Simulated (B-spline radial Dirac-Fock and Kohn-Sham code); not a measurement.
How the levels of fermium move as electrons are removed

The computed values come from an atomic code on a B-spline grid: relaxed Dirac-Fock hole states (ΔSCF) with Breit and QED corrections and a finite nucleus. Each ion is free and in its tabulated ground configuration. Correlation and solid-state effects are left out.

Reference: Fm⁴⁹⁺, [Kr] 4d10 4f5, with 2s 29873.7 eV, 2p3/2 23155.3 eV, 3s 9458.2 eV, 3p1/2 9033.7 eV, 4s 4007.2 eV, Kα1 (K-L3) 121066.7 eV, Kβ1 (K-M3) 136577.1 eV, Lℓ (L3-M1) 13697.1 eV. Shifts from it, in eV (a dash: the subshell is empty, belongs to an open shell averaged over j, or its hole state is left out as unreliable):

| ion | configuration | 2s | 2p3/2 | 3s | 3p1/2 | 4s | Kα1 | Kβ1 | Lℓ |
| --- | --- | --- | --- | --- | --- | --- | --- | --- | --- |
| Fm⁵⁰⁺ | [Kr] 4d10 4f4 | +100.9 | +101.0 | +100.0 | +100.2 | +82.9 | -2.18 | +0.14 | +1.03 |
| Fm⁵¹⁺ | [Kr] 4d10 4f3 | +203.3 | +203.5 | +201.2 | +201.7 | +166.6 | -4.41 | +0.44 | +2.21 |
| Fm⁵²⁺ | [Kr] 4d10 4f2 | +307.1 | +307.4 | +303.8 | +304.5 | +251.2 | -6.68 | +0.91 | +3.54 |
| Fm⁵³⁺ | [Kr] 4d10 4f1 | +412.4 | +412.7 | +407.7 | +408.7 | +336.5 | -9.00 | +1.55 | +5.04 |
| Fm⁵⁴⁺ | [Kr] 4d10 | ? | ? | ? | ? | ? | ? | ? | ? |
| Fm⁵⁵⁺ | [Kr] 4d9 | +631.1 | +631.2 | +613.7 | +616.0 | +503.9 | -9.34 | +16.61 | +17.44 |
| Fm⁵⁶⁺ | [Kr] 4d8 | +744.1 | +743.9 | +715.5 | +718.8 | +585.8 | -7.24 | +31.23 | +28.43 |

**Question.** Give the missing shifts for Fm⁵⁴⁺.

**Answer.** 2s +519.2, 2p3/2 +519.6, 3s +512.9, 3p1/2 +514.1, 4s +422.6, Kα1 -11.36, Kβ1 +2.36, Lℓ +6.70 (eV).

Over this range L1 (2s) moves by +744.1 eV and Kα1 by -7.2 eV: a line is a difference of two levels that shift in the same direction.
